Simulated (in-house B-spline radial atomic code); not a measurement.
The outermost shell (largest non-relativistic mean radius) with and without relativity; Dirac values are averaged over j. Computed with a radial B-spline atomic code at the basis-set limit: non-relativistic Hartree-Fock and Dirac-Hartree-Fock, averages of the configuration (point nuclei without relativity, finite nuclei with it).

```csv
ion,configuration,outermost shell,radius non-relativistic (bohr),radius Dirac (bohr),radius change (%),level non-relativistic (eV),level Dirac (eV),spin-orbit splitting (eV)
Ne,[He] 2s2 2p6,2p,0.96527,0.96514,-0.013322,-23.141,-23.124,0.12414
P,[Ne] 3s2 3p3,?,?,?,?,?,?,?
Zn,[Ar] 3d10 4s2,4s,2.8977,2.8484,-1.7031,-7.960,-8.1263,-
Br,[Ar] 3d10 4s2 4p5,4p,2.1116,2.1042,-0.35136,-12.438,-12.413,0.56128
Kr,[Ar] 3d10 4s2 4p6,?,?,?,?,?,?,?
Sn,[Kr] 4d10 5s2 5p2,?,?,?,?,?,?,?
Xe,[Kr] 4d10 5s2 5p6,5p,2.338,2.3148,-0.99172,-12.444,-12.446,1.4359
Tb,[Xe] 4f9 6s2,6s,4.7417,4.4791,-5.539,-4.753,-5.0473,-
Ac,[Rn] 6d1 7s2,7s,5.2341,4.6016,-12.084,-4.381,-5.1857,-
Th,[Rn] 6d2 7s2,7s,4.9838,4.3065,-13.59,-4.647,-5.6993,-
Am,[Rn] 5f7 7s2,7s,5.1311,4.4028,-14.194,-4.399,-5.2049,-
Bh,[Rn] 5f14 6d5 7s2,7s,4.0274,2.998,-25.559,-5.833,-9.2628,-
Rg,[Rn] 5f14 6d10 7s1,7s,4.0523,2.6217,-35.303,-5.470,-11.432,-
```

**Question.** Fill in the row of P.

**Answer.** outermost shell: 3p; radius non-relativistic (bohr): 2.3688; radius Dirac (bohr): 2.369; radius change (%): 0.0077672; level non-relativistic (eV): -9.539; level Dirac (eV): -9.5262; spin-orbit splitting (eV): 0.056399.

**Question.** Fill in the row of Kr.

**Answer.** outermost shell: 4p; radius non-relativistic (bohr): 1.9516; radius Dirac (bohr): 1.944; radius change (%): -0.39106; level non-relativistic (eV): -14.264; level Dirac (eV): -14.243; spin-orbit splitting (eV): 0.73927.

**Question.** Fill in the row of Sn.

**Answer.** outermost shell: 5p; radius non-relativistic (bohr): 3.2859; radius Dirac (bohr): 3.2627; radius change (%): -0.70549; level non-relativistic (eV): -6.764; level Dirac (eV): -6.7147; spin-orbit splitting (eV): 0.44.

Timing: 26 timed runs behind this took 0.03 to 3.4 s of wall time each (median 0.55 s), on one thread (processor not recorded).
